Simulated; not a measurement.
Program: an electronic-structure code. Geometries: PBE0-D4/def2-TZVP. ΔE: electronic, gas phase. CCSD(T)/CBS adds triple-zeta CCSD(T) − MP2 to the extrapolated MP2 energy (def2 sets, frozen cores). Functionals use def2-TZVPP. B3LYP here is the variant with VWN-RPA as its local correlation; programs differ in this. For Se outer-core shells are correlated without core-valence functions, which leaves a few kJ/mol of doubt a bond. Scalar relativity is left out up to krypton. One conformer a species, not always the lowest.

Consider the redistribution: `[SiH3]N[SiH2][SeH]` + `BC1CO1` → `B[SiH2]N[SiH3]` + `[SeH]C1CO1`.

Question: Is it downhill or uphill in electronic energy at CCSD(T)/CBS, and by how much? (An estimate is asked.)

Answer: the program gave: Uphill: ΔE = +156.8 kJ/mol.

Question: What do these levels give: r2SCAN-D4, PBE0-D4, ωB97X-V, ωB97M-V, B2PLYP, PBE, PBE0, B3LYP, SCS-MP2/def2-TZVPP, CCSD/def2-TZVPP, CCSD(T)/def2-TZVPP, MP2/CBS(def2)? (An estimate is asked.)

Answer: Computed: r2SCAN-D4 158.3, PBE0-D4 155.1, ωB97X-V 150.3, ωB97M-V 158.1, B2PLYP 154.5, PBE 148.7, PBE0 153.2, B3LYP 151.0, SCS-MP2/def2-TZVPP 153.5, CCSD/def2-TZVPP 149.6, CCSD(T)/def2-TZVPP 150.1, MP2/CBS(def2) 166.8 kJ/mol.

Largest T1 diagnostic among the species: 0.012.

From PBE to PBE0 (25 % exact exchange), in def2-TZVPP and without D4, ΔE moves by +4.5 kJ/mol. The D4 term adds +3.3 kJ/mol with B3LYP and +1.9 kJ/mol with PBE0; it sums over pairs of atoms, weighted by their polarisabilities, and B3LYP, whose exchange is more repulsive, gets the larger term.

Wall times of runs on species here (8 to 12 atoms): PBE0-D4/def2-TZVPP single point (4 runs), 1.5 to 4 s each; B97M-V/def2-TZVPP single point (3 runs), 4 to 7 s each; PBE0-D4/def2-TZVP relaxation (4 runs), 16 to 56 s each; PBE0-D4/def2-TZVP vibrational analysis (3 runs), 60 s to 2.2 min each. They ran on 2 to 4 threads of various AMD EPYC and Arm Neoverse processors (where recorded). Some hosts were shared, so the times are rough. The program was a development build.
